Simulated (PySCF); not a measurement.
Isomers of C7H16O, from PBE0-D3(BJ)/def2-SVP geometry optimisation, gas phase in PySCF 2.14.0. One conformer each, no zero-point energy, no frequencies.

**Question.** Which is lowest in electronic energy at this level?
A. `[CH3:1][CH2:2][CH2:3][CH2:4][CH2:5][CH2:6][CH2:7][OH:8]` with C1–C2–C3–C4 -176°, C2–C3–C4–C5 -65°, C3–C4–C5–C6 -179°, C4–C5–C6–C7 68°, C5–C6–C7–O8 180° (1-heptanol): A = 8067, B = 571.8, C = 555.5 MHz, dipole 1.66 D
B. `[CH3:1][CH2:2][CH2:3][O:4][C:5]([CH3:6])([CH3:7])[CH3:8]` with C1–C2–C3–O4 179°, C2–C3–O4–C5 177°: A = 3922, B = 942.2, C = 928.4 MHz, dipole 1.06 D
C. `[CH3:1][CH2:2][C@H:3]([OH:4])[C:5]([CH3:6])([CH3:7])[CH3:8]` with C1–C2–C3–O4 -59°, C2–C3–O4–H -58° (2,2-dimethyl-3-pentanol): A = 2898, B = 1370, C = 1212 MHz, dipole 1.52 D
D. `[CH3:1][CH2:2][CH2:3][C@@H:4]([CH3:5])[O:6][CH2:7][CH3:8]` with C1–C2–C3–C4 177°, C2–C3–C4–C5 176°, C3–C4–O6–C7 151°, C4–O6–C7–C8 -85° (2-ethoxypentane): A = 2480, B = 1215, C = 889.4 MHz, dipole 1.18 D

**Answer.** C. That is 2,2-dimethyl-3-pentanol (`CC[C@H](O)C(C)(C)C`), 6.2 kcal/mol below the next.

```
            SMILES                                                mapped SMILES      E (Eh)  relative (kcal/mol)  relative (kJ/mol)  dipole (D)
CC[C@H](O)C(C)(C)C  [CH3:1][CH2:2][C@H:3]([OH:4])[C:5]([CH3:6])([CH3:7])[CH3:8]  -350.95454                  0.0                0.0        1.52
      CCCOC(C)(C)C     [CH3:1][CH2:2][CH2:3][O:4][C:5]([CH3:6])([CH3:7])[CH3:8]  -350.94469                  6.2               25.9        1.06
          CCCCCCCO      [CH3:1][CH2:2][CH2:3][CH2:4][CH2:5][CH2:6][CH2:7][OH:8]  -350.94424                  6.5               27.1        1.66
   CCC[C@@H](C)OCC    [CH3:1][CH2:2][CH2:3][C@@H:4]([CH3:5])[O:6][CH2:7][CH3:8]  -350.94270                  7.4               31.1        1.18
```

As drawn, the lowest has an O–H bond and a quaternary carbon, which the highest lacks.

Cost: 4 timed runs behind this (PBE0-D3(BJ)/def2-SVP geometry optimisation; inputs of 24 atoms) took 41 s to 3 min of wall time each, on one thread of Arm Neoverse V1 (where recorded). Some hosts were shared with other jobs, which can slow a run.
